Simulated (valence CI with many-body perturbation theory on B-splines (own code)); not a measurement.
# Db33+: calculated level list

Level of theory: valence CI with perturbative core correlation (CI+MBPT): four valence electrons over a frozen Dirac-Fock core [Xe] 4f14, a basis of 9 s, 9 p, 10 d, 8 f, 5 g, 3 h, 1 i functions for each j, with the one-electron correlation potential Σ1, the two-electron term Σ2, the three-electron term Σ3, Breit, model QED; selected CI, second order for the rest (own B-spline code, finite nucleus).

The last digits are not significant, and no measured levels were compared; by estimate large intervals hold to a few tenths of a per cent, small ones and those within an open d or f shell to about a per cent. The list stops below the first excitations out of the core. Only levels of the ground parity were solved; by the run's estimate the other parity begins above the list, which can be wrong where configurations are misplaced.

Levels 1 to 33 of 33, with energies above the lowest level, (5d3/2^4) J=0. "Leading %" is the weight of the configuration and term that name the level; weights of strongly mixed levels are sums over their largest components and can fall short. In the jj column 3d3/2^4 stands for four electrons in 3d with j = 3/2. Lifetimes count E1, E2, E3, M1 and M2 decay at the calculated energies, and are blank where another channel may lead or the interval is too uncertain; long ones can be off by a factor of two.

| No. | Configuration | Term | J | E (cm⁻¹) | Leading % | g | Second component | Lifetime | Leading jj |
| --- | --- | --- | --- | --- | --- | --- | --- | --- | --- |
| 1 | 5d4 | 3P | 0 | 0 | 61 |  | 24 % 5d4 5D |  | 5d3/2^4 (99 %) |
| 2 | 5d4 | 5D | 1 | 190920 | 55 | 1.498 | 44 % 5d4 3P | 5.99 μs | 5d3/2^3 5d5/2 (99 %) |
| 3 | 5d4 | 3F | 4 | 221180 | 28 | 1.061 | 25 % 5d4 1G |  | 5d3/2^3 5d5/2 (99 %) |
| 4 | 5d4 | 5D | 2 | 226750 | 28 | 1.189 | 19 % 5d4 3D | 892 μs | 5d3/2^3 5d5/2 (97 %) |
| 5 | 5d4 | 3F | 3 | 233840 | 31 | 1.107 | 20 % 5d4 3G | 54.1 ms | 5d3/2^3 5d5/2 (98 %) |
| 6 | 5d4 | 5D | 2 | 402490 | 57 | 1.324 | 14 % 5d4 3P | 3.53 μs | 5d3/2^2 5d5/2^2 (98 %) |
| 7 | 5d4 | 5D | 0 | 402970 | 67 |  | 23 % 5d4 1S | 2.59 μs | 5d3/2^2 5d5/2^2 (99 %) |
| 8 | 5d4 | 3H | 4 | 411650 | 40 | 1.143 | 33 % 5d4 5D | 5.93 μs | 5d3/2^2 5d5/2^2 (99 %) |
| 9 | 5d4 | 5D | 3 | 413950 | 48 | 1.194 | 28 % 5d4 3G | 5.97 μs | 5d3/2^2 5d5/2^2 (97 %) |
| 10 | 5d4 | 3H | 5 | 425050 | 66 | 1.087 | 34 % 5d4 3G | 12.0 μs | 5d3/2^2 5d5/2^2 (100 %) |
| 11 | 5d4 | 1I | 6 | 434080 | 55 | 1.072 | 45 % 5d4 3H | 8.45 ms | 5d3/2^2 5d5/2^2 (100 %) |
| 12 | 5d4 | 3D | 1 | 434270 | 44 | 1.051 | 39 % 5d4 3P | 6.36 μs | 5d3/2^2 5d5/2^2 (98 %) |
| 13 | 5d4 | 3F | 3 | 441360 | 45 | 1.056 | 22 % 5d4 3G | 9.22 μs | 5d3/2^2 5d5/2^2 (99 %) |
| 14 | 5d4 | 3G | 4 | 445240 | 52 | 1.036 | 40 % 5d4 1G | 28.6 μs | 5d3/2^2 5d5/2^2 (99 %) |
| 15 | 5d4 | 3F | 2 | 447370 | 34 | 1.073 | 29 % 5d4 3P | 19.1 μs | 5d3/2^2 5d5/2^2 (98 %) |
| 16 | 5d4 | 3F | 2 | 476090 | 53 | 0.972 | 28 % 5d4 3P | 5.25 μs | 5d3/2^2 5d5/2^2 (98 %) |
| 17 | 5d4 | 3F | 4 | 486810 | 64 | 1.179 | 30 % 5d4 1G | 19.1 μs | 5d3/2^2 5d5/2^2 (98 %) |
| 18 | 5d4 | 1D | 2 | 515150 | 48 | 1.096 | 25 % 5d4 3P | 79.9 μs | 5d3/2^2 5d5/2^2 (97 %) |
| 19 | 5d4 | 1S | 0 | 553110 | 52 |  | 47 % 5d4 3P | 17.3 μs | 5d3/2^2 5d5/2^2 (94 %) |
| 20 | 5d4 | 5D | 4 | 624130 | 42 | 1.182 | 23 % 5d4 3H | 2.89 μs | 5d3/2 5d5/2^3 (98 %) |
| 21 | 5d4 | 3F | 3 | 625980 | 40 | 1.225 | 34 % 5d4 5D | 2.59 μs | 5d3/2 5d5/2^3 (98 %) |
| 22 | 5d4 | 3D | 1 | 637270 | 45 | 1.043 | 30 % 5d4 3P | 2.12 μs | 5d3/2 5d5/2^3 (98 %) |
| 23 | 5d4 | 3G | 5 | 642870 | 66 | 1.140 | 34 % 5d4 3H | 5.16 μs | 5d3/2 5d5/2^3 (100 %) |
| 24 | 5d4 | 3H | 6 | 645650 | 55 | 1.089 | 45 % 5d4 1I | 6.20 μs | 5d3/2 5d5/2^3 (100 %) |
| 25 | 5d4 | 3F | 2 | 659050 | 45 | 1.061 | 36 % 5d4 3P | 3.33 μs | 5d3/2 5d5/2^3 (98 %) |
| 26 | 5d4 | 3D | 3 | 664220 | 36 | 1.089 | 29 % 5d4 1F | 4.40 μs | 5d3/2 5d5/2^3 (99 %) |
| 27 | 5d4 | 1S | 0 | 679870 | 69 |  | 26 % 5d4 3P | 5.60 μs | 5d3/2 5d5/2^3 (92 %) |
| 28 | 5d4 | 3P | 1 | 694800 | 87 | 1.397 | 10 % 5d4 3D | 3.70 μs | 5d3/2 5d5/2^3 (99 %) |
| 29 | 5d4 | 3F | 3 | 696450 | 63 | 1.061 | 33 % 5d4 1F | 5.14 μs | 5d3/2 5d5/2^3 (100 %) |
| 30 | 5d4 | 1G | 4 | 699380 | 62 | 1.055 | 24 % 5d4 3F | 4.78 μs | 5d3/2 5d5/2^3 (98 %) |
| 31 | 5d4 | 1D | 2 | 705380 | 55 | 1.122 | 27 % 5d4 3P | 5.14 μs | 5d3/2 5d5/2^3 (95 %) |
| 32 | 5d4 | 3F | 4 | 860410 | 45 | 1.173 | 21 % 5d4 1G | 2.08 μs | 5d5/2^4 (99 %) |
| 33 | 5d4 | 1D | 2 | 880350 | 30 | 1.138 | 25 % 5d4 3P | 2.04 μs | 5d5/2^4 (97 %) |

The ionisation energy to 5d3 4F_3/2 of the next ion comes out as 1089.9 eV (NIST: 1089 ± 5 eV (theoretical)). All 33 levels together are meant to be complete up to 904980 cm⁻¹.

Run time: the calculation behind this took 2.5 min of wall time on one thread of Arm Neoverse V1. The host was shared, so the time is rough.
